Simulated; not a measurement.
`COC(Cl)I` + `C[N](C)[In]([OH])[O][SiH3]` → `C[O][In]([O][SiH3])[N](C)C` + `OC(Cl)I`  (substitution at a C–O bond)

Isolated molecules relaxed with PBE0-D4/def2-TZVP; ΔE leaves out vibrations. CBS: MP2 limit from def2 TZ/QZ plus the TZ coupled-cluster correction, frozen cores. Functionals use def2-TZVPP. B3LYP here is the variant with VWN-RPA as its local correlation; programs differ in this. Elements past krypton have def2 core potentials. For I, In outer-core shells are correlated without core-valence functions, which leaves a few kJ/mol of doubt a bond. One conformer a species, not always the lowest.

`COC(Cl)I`:

Cartesian coordinates in Å:
```
C -0.777 0.611 -0.809
O -0.308 -0.636 -0.316
C 0.583 -0.525 0.695
Cl 2.189 0.064 0.145
I 0.764 -2.442 1.633
H 0.033 1.167 -1.287
H -1.549 0.378 -1.540
H -1.207 1.210 0.002
H 0.272 0.172 1.476
```

`C[N](C)[In]([OH])[O][SiH3]`:

Cartesian coordinates in Å:
```
C -0.758 1.518 -0.353
N -1.167 0.145 -0.203
C -2.545 -0.090 -0.552
In 0.106 -1.329 0.190
O -0.379 -3.234 0.320
O 2.017 -0.971 0.580
Si 3.021 0.304 0.631
H -0.870 1.870 -1.390
H -1.363 2.180 0.283
H 0.287 1.658 -0.068
H -2.756 0.177 -1.598
H -3.218 0.510 0.079
H -2.816 -1.139 -0.416
H 0.383 -3.769 0.554
H 4.392 -0.151 0.985
H 3.084 1.009 -0.685
H 2.582 1.311 1.643
```

`C[O][In]([O][SiH3])[N](C)C`:

Cartesian coordinates in Å:
```
C 2.045 0.507 -2.301
O 1.143 -0.457 -1.814
In 0.070 -0.127 -0.193
O 0.280 1.635 0.693
Si 1.151 2.996 0.539
N -1.279 -1.353 0.588
C -1.496 -2.697 0.119
C -1.964 -1.045 1.817
H 2.868 0.708 -1.603
H 2.483 0.124 -3.228
H 1.562 1.465 -2.534
H 0.818 3.926 1.652
H 0.868 3.692 -0.751
H 2.618 2.723 0.582
H -0.969 -2.882 -0.819
H -1.156 -3.449 0.848
H -2.566 -2.882 -0.061
H -3.052 -1.157 1.699
H -1.769 -0.017 2.129
H -1.655 -1.709 2.639
```

`OC(Cl)I`:

Z-matrix (Å, degrees):
```
C
Cl 1 1.780
I 1 2.183 2 109.3
O 1 1.350 2 113.0 3 -126.1
H 1 1.085 2 107.7 3 113.5
H 4 0.965 1 109.9 2 60.2
```

Problem. Is it downhill or uphill in electronic energy at CCSD(T)/CBS, and by how much? (An estimate is asked.)

Solution. The calculation gave: Uphill: ΔE = +3.7 kcal/mol.

Problem. What do these levels give: BLYP-D4, B97M-V, B3LYP-D4, ωB97X-V, PBE-QIDH, CCSD/def2-TZVPP? (Estimate.)

Solution. Computed: BLYP-D4 1.9, B97M-V 3.0, B3LYP-D4 2.3, ωB97X-V 3.4, PBE-QIDH 3.4, CCSD/def2-TZVPP 3.7 kcal/mol.

Largest T1 diagnostic among the species: 0.015.

In def2-TZVPP, CCSD(T) changes the Hartree–Fock value by +1.0 kcal/mol (the triples alone add +0.0 kcal/mol) and MP2 changes it by +1.6 kcal/mol. Leaving LDA and LC-ωPBE aside and taking each functional with its dispersion term where it has one, the values, not all of them listed here, spread over 1.6 kcal/mol, from revPBE-D4 to ωB97M-V. LDA lies +0.8 kcal/mol from PBE without D4.

Wall times of runs on species here (6 to 20 atoms): BLYP-D4/def2-TZVPP single point (4 runs), 2.1 to 3.5 s each on 2 to 4 threads, plus one NVIDIA H100 GPU for 2 of the runs; LC-wPBE/def2-TZVPP single point (4 runs), 2.9 to 4.1 s each on 2 to 4 threads, plus one NVIDIA H100 GPU for 2 of the runs; PBE-D4/def2-TZVPP single point (4 runs), 2.6 to 4.3 s each on 2 to 4 threads, plus one NVIDIA H100 GPU for 2 of the runs; B97M-V/def2-TZVPP single point (4 runs), 4.9 to 12 s each on 2 to 4 threads, plus one NVIDIA H100 GPU for 2 of the runs; PBE0-D4/def2-TZVP relaxation (4 runs), 36 to 80 s each on 2 to 4 threads, plus one NVIDIA H100 GPU for 2 of the runs; PBE0-D4/def2-TZVP vibrational analysis (2 runs), 2 to 2.7 min each on 2 to 4 threads. They ran on AMD EPYC 7R13 or Arm Neoverse V1 (where recorded). Some hosts and some GPUs were shared with other jobs. The program was a development build.
